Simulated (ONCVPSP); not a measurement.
**How hard is this Ac (Z = 89) ONCV potential?**

```json
{
  "Element": "actinium (Ac)",
  "Generator": "ONCVPSP 4.0.1",
  "Type": "optimised norm-conserving Vanderbilt (ONCV)",
  "Functional": "LDA (Perdew-Wang 92)",
  "Relativity": "scalar-relativistic",
  "Frozen core": "[Xe] 4f14 5d10",
  "Valence charge": "11",
  "Reference configuration": "6s2 6p6 6d1 (charge +2)",
  "Partial waves": "6s: rc 1.85 bohr, ncon 3, nbas 6, qcut 4.3 1/bohr, 2 projectors, debl 2.3 Ha; 6p: rc 2.80 bohr, ncon 3, nbas 7, qcut 4.7 1/bohr, 1 projector; 6d: rc 4.00 bohr, ncon 4, nbas 9, qcut 3.6 1/bohr, 2 projectors, debl 0.7 Ha; f scattering state at 0.05 Ha: rc 4.05 bohr, ncon 4, nbas 7, qcut 2.8 1/bohr, 2 projectors, debl 2.5 Ha",
  "Local potential": "polynomial inside 1.60 bohr (lpopt 1, dvloc0 2 Ha)",
  "Core correction": "Teter function, fcfact 4.75, rcfact 1"
}
```

In the f channel the program set the typed energies aside and used -0.455, 2.045 Ha.

Problem. For each optimised wave give the share of its norm inside rc, the residual kinetic energy above qcut (Ha) and the cutoffs (Ha) for errors of 10, 1, 0.1 and 0.01 mHa per electron.

Solution.

```tsv
wave	norm inside rc	residual KE	10 mHa	1 mHa	0.1 mHa	0.01 mHa
6s	0.721	1.9e-03	7.4	13.7	34.0	74.9
s projector 2	0.051	1.7e-03	7.1	9.9	25.8	34.1
6p	0.901	6.5e-07	2.9	4.5	8.0	9.3
6d	0.848	2.7e-07	2.9	3.9	4.8	5.4
d projector 2	0.184	6.1e-07	3.0	4.1	4.9	5.7
f projector 1	0.975	4.4e-02	8.2	12.2	15.9	24.3
f projector 2	0.188	4.3e-02	9.3	15.9	18.8	27.4
```

The occupied waves need 14 Ha and 34 Ha for 1 and 0.1 mHa. Note: no bound ghost flagged; GHOST(+) flagged for f at 52.5 eV, s at 74.8 eV.

The ONCVPSP run behind this took 6.8 s (wall time) on one thread (processor not recorded).
